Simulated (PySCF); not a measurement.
Symmetry of computed structures. Level of theory: PBE0/pcSseg-1 in PySCF (dipole) on a GFN2-xTB geometry, gas phase. The symmetry is that of the one conformer found, every atom within 0.08 Å of its image; none is proved a minimum here.

(1) `[CH3:1][C@@H:2]1[SiH2:3][CH2:4][C@H:5]2[SiH2:6][O:7][SiH2:8][C@@H:9]12` with C1–C2–Si3–C4 -138°, C2–Si3–C4–C5 -9°, Si3–C4–C5–Si6 -90°, C4–C5–Si6–O7 153°: symmetry, top, dipole?

(2) `CC1(C)[C@@H]2[C@@H]3C[C@H]1[C@@H]32`: symmetry, top, dipole?

(3) What symmetry has `[CH2:1]=[CH:2]/[CH:3]=[CH:4]\[C:5](=[CH2:6])[CH2:7][CH3:8]` with C1–C2–C3–C4 179°, C3–C4–C5–C6 179°, C4–C5–C7–C8 -77°?

(4) Point group, rotor type and polarity of `[CH3:1][N:2]1[CH:3]=[C:4]([F:5])[CH2:6][CH2:7]1` with C1–N2–C3–C4 147°, C3–C4–C6–C7 -9°, C4–C6–C7–N2 15°, C1–N2–C7–C6 -154°?

(5) What symmetry has `[O:1]=[CH:2][c:3]1[cH:4][c:5]2[nH:6][cH:7][cH:8][c:9]2[s:10]1` with O1–C2–C3–C4 180°?

Results:

(1) C1; asymmetric top; symmetry number 1; this conformer is chiral (no improper operation); dipole 1.67 D; A, B, C = 1463, 924.7, 660.9 MHz.

(2) C1; asymmetric top; symmetry number 1; this conformer is chiral (no improper operation); dipole 0.20 D; A, B, C = 3586, 2178, 1870 MHz.

(3) C1; asymmetric top; symmetry number 1; this conformer is chiral (no improper operation); dipole 0.36 D; A, B, C = 3312, 1280, 986.0 MHz.

(4) C1; asymmetric top; symmetry number 1; this conformer is chiral (no improper operation); dipole 2.23 D; A, B, C = 5792, 1964, 1530 MHz.

(5) Cs; near-prolate asymmetric top; symmetry number 1; 2 operations, which sort the 15 atoms into 15 sets; dipole 6.62 D, in the ab plane, which is the mirror; A, B, C = 3577, 795.6, 650.8 MHz; heavy atoms equivalent by symmetry: none.

Run times: 5 timed runs behind this (PBE0/pcSseg-1 NMR shielding; inputs of 15 to 23 atoms) needed 24 s to 3.4 min of wall time each (median 36 s), on one thread of AMD EPYC or Intel Xeon at 2.5 GHz (where recorded). Some hosts were shared with other jobs, which can slow a run.
